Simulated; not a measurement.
Reactions of BClFH$_{5}$OSi$_{2}$ (`OB[Si](F)([SiH3])Cl`).

Calculated with an electronic-structure code (gas phase, PBE0-D4/def2-TZVP geometries, no zero-point term in ΔE). CBS: MP2 limit from def2 TZ/QZ plus the TZ coupled-cluster correction, frozen cores. This one scheme is used for every species, atoms too. DFT in def2-TZVPP. Open shells (•) are unrestricted, without spin–orbit coupling. Spin–orbit coupling would lower the free atoms: a little for B, Cl, F, O, Si. def2 core potentials past Kr. For Sn outer-core shells are correlated without core-valence functions, so the limit isn't a true one: a few kJ/mol of doubt a bond, and 10 to 20 or more in all where bonds break to atoms. One conformer a species, not always the lowest.

```csv
reaction,CCSD(T)/CBS(def2) (kcal/mol)
`OB[Si](F)([SiH3])Cl` + H–F → `OB[Si](F)(F)Cl` + SiH₄,-37.2
`OB[Si](F)([SiH3])Cl` → `[BH]O`• + `F[Si]([SiH3])Cl`•,86.6
`OB[Si](F)([SiH3])Cl` + `[F][SnH2][F]` → `F[Si](F)([SiH3])Cl` + `O[BH][SnH2][F]`,-29.0
`OB[Si](F)([SiH3])Cl` + `CS[SiH3]` → `OBCS[SiH3]` + `F[SiH]([SiH3])Cl`,-6.7
`OB[Si](F)([SiH3])Cl` + H–F → `F[Si](F)([SiH3])Cl` + `BO`,?
`OB[Si](F)([SiH3])Cl` → B• + Cl• + F• + 5 H• + O• + 2 Si•,926.4
`OB[Si](F)([SiH3])Cl` + HCl → `F[Si]([SiH3])(Cl)Cl` + `BO`,-30.1
`OB[Si](F)([SiH3])Cl` + `O[SiH](F)F` → `OB[SiH](O)F` + `F[Si](F)([SiH3])Cl`,5.1
`OB[Si](F)([SiH3])Cl` + `C=CS` → `C=CSBO` + `F[SiH]([SiH3])Cl`,?
`OB[Si](F)([SiH3])Cl` + H₂ → `F[SiH]([SiH3])Cl` + `BO`,?
```

Q: Fill in the missing values. (An estimate is asked.)

A: Computed: `OB[Si](F)([SiH3])Cl` + H–F → `F[Si](F)([SiH3])Cl` + `BO`: -40.8 kcal/mol; `OB[Si](F)([SiH3])Cl` + `C=CS` → `C=CSBO` + `F[SiH]([SiH3])Cl`: -21.8 kcal/mol; `OB[Si](F)([SiH3])Cl` + H₂ → `F[SiH]([SiH3])Cl` + `BO`: -9.4 kcal/mol.

Largest T1 diagnostic: 0.016, for `[BH]O`•.

Wall times of runs on species here (2 to 12 atoms): PBE0-D4/def2-TZVPP single point (20 runs), 0.05 to 4.9 s each; PBE0-D4/def2-TZVP relaxation (20 runs), 0.15 to 77 s each; CCSD(T)/def2-TZVPP single point (20 runs), 0.1 s to 5.8 min each; PBE0-D4/def2-TZVP vibrational analysis (18 runs), 0.15 s to 5.4 min each. They ran on 2 to 4 threads of various AMD EPYC, Arm Neoverse and Intel Xeon processors (where recorded). Some hosts were shared, and the program was a development build.
